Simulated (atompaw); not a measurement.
# Pseudopotential generation for S: PAW (atompaw), PBE, scalar-relativistic.

| Item | Value |
| --- | --- |
| Element | sulfur |
| Generator | atompaw 4.2.0.5 |
| Type | PAW |
| Functional | PBE |
| Relativity | scalar-relativistic |
| Frozen core | [Ne] |
| Valence charge | 6 |
| Reference configuration | 3s2 3p4 |
| Partial waves | 3s (bound): rc 1.25 bohr; 3s channel at 3.55 Ry: rc 1.25 bohr; 3p (bound): rc 1.15 bohr; 3p channel at 2.25 Ry: rc 1.25 bohr |
| Local potential | troulliermartins scheme with l = 2 at 0.5 Ry, radius 0.90 bohr |
| Core correction | smooth core density matched at 0.90 bohr |
| Augmentation charge | sinc compensation charge, radius 1.20 bohr; PAW radius 1.25 bohr; waves and projectors: custom rrkj vanderbiltortho |

All-electron outer shells of the reference configuration (PBE, scalar-relativistic, ld1.x):

```csv
shell,level (eV),outermost node (bohr),outermost maximum (bohr)
2s,-211.71,0.13,0.39
2p,-156.51,–,0.33
3s,-17.26,0.60,1.40
3p,-7.01,0.58,1.61
```

Results:

```
Cutoffs needed                                           : 60 Ry and 70 Ry (the cutoffs (Ry, on a coarse ladder) from which the occupation-weighted sum of valence levels, in a spherical-Bessel basis at the reference potential, stays within 10 and 1 mRy of its value at 400 Ry)
Ghost test                                               : ghost states, extra bound levels that the all-electron valence spectrum of the same l lacks: p at -139.4 eV, s at -75.4 eV; a true bound ghost makes a file unfit for plane-wave use (spherical-Bessel basis up to 400 Ry, 20 bohr box)
Lowest eigenvalue of the overlap operator                : 0.38 (p channel)
Overlap eigenvalues printed by atompaw (projector basis) : 0.626, 1.58, 400, 8.97e+04
Share of each valence orbital outside the PAW sphere     : 3s 75 %, 3p 84 %
```

Generation and tests took about 1.1 s on one core of a shared server CPU.
